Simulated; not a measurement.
# A relaxation, step by step

CH₉ClF₂OSi₂, singlet, PBE0-D4/def2-TZVP. Settings:

```yaml
hamiltonian: {xc: pbe0, dispersion: d4}
relax: {f_tol: 0.005, max_steps: 200}
```

Start, a step off a saddle point along its unstable mode:

Si1  (0.112, -0.434, -0.617)
Si2  (-0.685, -0.357, 1.683)
F3  (0.290, -2.021, -0.283)
F4  (1.663, -0.166, -1.078)
C5  (-1.098, -0.504, -2.020)
H6  (1.350, 1.850, 0.611)
Cl7  (-0.115, 2.019, -0.578)
H8  (1.223, 0.541, 1.173)
O9  (1.825, 1.090, 1.206)
H10  (-0.812, 0.885, 2.517)
H11  (-0.260, -1.485, 2.563)
H12  (-1.997, -0.644, 1.066)
H13  (-0.843, 0.191, -2.819)
H14  (-1.132, -1.524, -2.407)
H15  (-2.093, -0.238, -1.655)
H16  (2.572, 0.797, 0.638)
(Å)

```csv
step,energy less the last (meV),largest force component (eV/Å)
1,2776.8,11.595
3,1072.3,1.304
5,634.4,1.675
7,350.0,1.637
9,134.8,0.812
11,88.1,1.027
13,57.8,0.350
15,45.0,0.252
17,32.2,0.282
19,19.1,0.091
21,17.1,0.093
23,10.8,0.361
25 (rejected trial),55.7,0.543
27,1.1,0.015
29,0.7,0.030
31,0.3,0.013
33,0.2,0.045
35,0.1,0.015
37,0.0,0.013
39,0.0,0.005
```

Step 33, positions (Å) and forces (eV/Å):

```csv
atom,x,y,z,Fx,Fy,Fz
Si1,-0.113,-1.211,-0.448,0.011,0.000,-0.010
Si2,-1.109,-0.714,1.624,0.005,0.002,0.000
F3,0.029,-2.800,-0.557,0.005,0.003,0.001
F4,1.421,-0.689,-0.416,-0.021,-0.010,0.003
C5,-0.901,-0.586,-1.991,0.001,0.009,0.013
H6,0.829,2.295,0.317,-0.019,0.004,-0.001
Cl7,-0.472,2.515,0.155,0.020,-0.004,0.001
H8,2.725,1.783,1.376,-0.016,0.000,-0.045
O9,2.399,1.798,0.471,0.017,-0.010,0.040
H10,-0.182,0.094,2.455,-0.002,0.000,0.001
H11,-1.384,-1.998,2.326,-0.001,-0.001,-0.002
H12,-2.388,0.013,1.427,0.000,0.001,0.000
H13,-0.953,0.505,-1.974,0.001,0.003,-0.003
H14,-0.328,-0.903,-2.866,0.003,-0.004,-0.002
H15,-1.917,-0.977,-2.084,-0.003,-0.005,0.001
H16,2.346,0.875,0.186,0.000,0.011,0.003
```

Last step (39):

```
16
angstrom
Si -0.1165 -1.2146 -0.4326
Si -1.1405 -0.7341 1.6295
F 0.0310 -2.8020 -0.5528
F 1.4157 -0.6921 -0.3778
C -0.8884 -0.5788 -1.9792
H 0.8351 2.3002 0.3152
Cl -0.4718 2.5061 0.1930
H 2.7833 1.8272 1.3051
O 2.4162 1.8160 0.4173
H -0.2213 0.0564 2.4874
H -1.4397 -2.0240 2.3096
H -2.4093 0.0060 1.4194
H -0.9435 0.5112 -1.9576
H -0.3046 -0.8903 -2.8493
H -1.9019 -0.9739 -2.0853
H 2.3562 0.8864 0.1582
```

Hardware: 5 CPU threads of an AMD EPYC 7R13 and a share of one NVIDIA H100, shared host. Wall time 89 s; peak host memory 0.95 GiB.
